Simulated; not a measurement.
The numbers below are computed, except where a source is named.
Ionisation of the einsteinium ion Es3+, [Rn] 5f10, to Es4+, [Rn] 5f9, under several functionals. Dirac Kohn-Sham, spin-unpolarised, spherical densities, finite nucleus; open shells fill j = l - 1/2 first; a radial shooting solver on a logarithmic mesh with Libxc functionals.

| functional | E(Es3+) (hartree) | Exc (hartree) | IE (eV) | -e(HOMO) (eV) | <r> HOMO (bohr) | IE error (eV) |
|---|---|---|---|---|---|---|
| SOGGA | -33959.3037 | -540.2561 | 40.460 | 32.473 | 1.112 | +1.660 |
| exchange-only PBE | -33961.8474 | -542.8081 | 39.114 | 31.182 | 1.117 | +0.314 |
| RPBE | -33968.9233 | -549.9595 | 40.473 | 32.485 | 1.112 | +1.673 |
| LDA (Slater exchange, VWN5 correlation) | -33951.5880 | -532.4706 | 40.797 | 32.814 | 1.113 | +1.997 |
| LDA (Slater exchange, Perdew-Wang correlation) | -33951.5473 | -532.4295 | 40.789 | 32.807 | 1.113 | +1.989 |
| AM05 | -33952.4475 | -533.3468 | 40.574 | 32.581 | 1.112 | +1.774 |
| HCTH/407 | -33984.6319 | -566.1531 | 41.419 | 33.342 | 1.102 | +2.619 |

NIST Atomic Spectra Database: 38.8 eV (semi-empirical). Closest: exchange-only PBE. The Delta-SCF values span 2.31 eV, the total energies 33.08 hartree. The highest occupied level is 5f7/2. Spin polarisation and multiplet splitting are left out, so open shells lie too high by an amount that depends on their filling.

Beside tabulated values, note that spin-unpolarised runs miss the spin-polarisation part of the exchange energy of open shells.

Time and hardware: 14 timed runs behind this needed 0.18 to 0.19 s of wall time each (median 0.18 s), on one thread (processor not recorded).
